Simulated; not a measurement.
Results of a calculation; reference values are marked as such.
Question: All-electron atom: At48+ in [Kr] 4d1. Level of theory: Dirac Kohn-Sham, PBE, spin-unpolarised, spherical densities, finite nucleus; open shells fill j = l - 1/2 first; Fermi nuclear charge, rms radius 5.5391 fm (a radial shooting solver on a logarithmic mesh with Libxc functionals).

Spin-orbit splittings of the eigenvalues, e(l+1/2) - e(l-1/2), with zeta = 2 splitting/(2l+1) and mean radii in bohr:

shell  occ.  splitting (eV)  zeta (eV)  <r> j=l-1/2  <r> j=l+1/2
2p        6            2603       1735      0.05192      0.06119
3p        6               ?          ?       0.1538       0.1698
3d       10           128.5      51.40       0.1468       0.1516
4p        6           197.2      131.5       0.3247       0.3482
4d        1           41.74      16.70       0.3349       0.3414

Estimate the 3p splitting.

Answer: 605.0 eV (zeta = 403.3 eV).

The run behind this took 0.09 s on one thread (processor not recorded).
